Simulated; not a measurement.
Reactions of `O[SiH2][SiH3]`.

Calculated with an electronic-structure code (gas phase, PBE0-D4/def2-TZVP geometries, no zero-point term in ΔE). CBS: MP2 limit from def2 TZ/QZ plus the TZ coupled-cluster correction, frozen cores. This one scheme is used for every species, atoms too. DFT in def2-TZVPP. No spin–orbit coupling; open shells (•) take unrestricted orbitals. For Ge outer-core shells are correlated without core-valence functions, so the limit isn't a true one: a few kJ/mol of doubt a bond, and 10 to 20 or more in all where bonds break to atoms. Scalar relativity is left out up to krypton. One conformer a species, not always the lowest.

```
                                                            reaction  HF/CBS(def2) (eV)  CCSD/CBS(def2) (eV)  ωB97X-V (eV)
                 `O[SiH2][SiH3]` + `NCCO` → `OCCN[SiH3]` + `O[SiH3]`              -0.68                -0.54         -0.51
             `O[SiH2][SiH3]` + `[SiH3]CS` → `O[SiH2]SC[SiH3]` + SiH₄              -0.73                -0.74         -0.72
                   `O[SiH2][SiH3]` + `OBF` → `FBO[SiH2][SiH3]` + H₂O              -0.02                -0.06         -0.02
`O[SiH2][SiH3]` + `[NH2][GeH2][OH]` → `O[SiH2][NH][GeH2][OH]` + SiH₄              -1.07                -1.02         -0.99
                         `O[SiH2][SiH3]` → `[OH]`• + `[SiH2][SiH3]`•               3.87                 5.25          5.28
         `O[SiH2][SiH3]` + `O[SiH2]S` → `O[SiH2]S[SiH2][SiH3]` + H₂O               0.44                 0.17          0.20
                  `O[SiH2][SiH3]` + `[CH3]`• → `O[SiH][SiH3]`• + CH₄              -0.45                -0.75         -0.81
                             `O[SiH2][SiH3]` → H• + `O[SiH2][SiH2]`•               3.18                 4.06          4.07
                                   `O[SiH2][SiH3]` → `O[SiH]` + SiH₄               1.66                 1.79          1.91
           `O[SiH2][SiH3]` + `CN[SiH3]` → `CN([SiH3])[SiH2]O` + SiH₄              -0.91                -0.88         -0.84
```

Q: Give the CCSD(T)/CBS values in the same order. (An estimate is asked.)

A: Computed: -0.53, -0.76, -0.06, -1.02, 5.35, 0.12, -0.79, 4.07, 1.81, -0.89 eV.

Largest T1 diagnostic: 0.016, for `O[SiH][SiH3]`•.

Wall times of runs on species here (2 to 14 atoms): PBE0-D4/def2-TZVPP single point (23 runs), 0.2 to 10 s each on 2 to 4 threads, plus one NVIDIA H100 GPU for 2 of the runs; wB97X-V/def2-TZVPP single point (23 runs), 0.5 to 18 s each on 2 to 4 threads, plus one NVIDIA H100 GPU for 2 of the runs; PBE0-D4/def2-TZVP relaxation (23 runs), 0.8 s to 1.9 min each on 2 to 4 threads, plus one NVIDIA H100 GPU for 2 of the runs; PBE0-D4/def2-TZVP vibrational analysis (18 runs), 0.8 s to 4.9 min each on 2 to 4 threads. They ran on various AMD EPYC and Arm Neoverse processors (where recorded). Some hosts and some GPUs were shared, and the program was a development build.
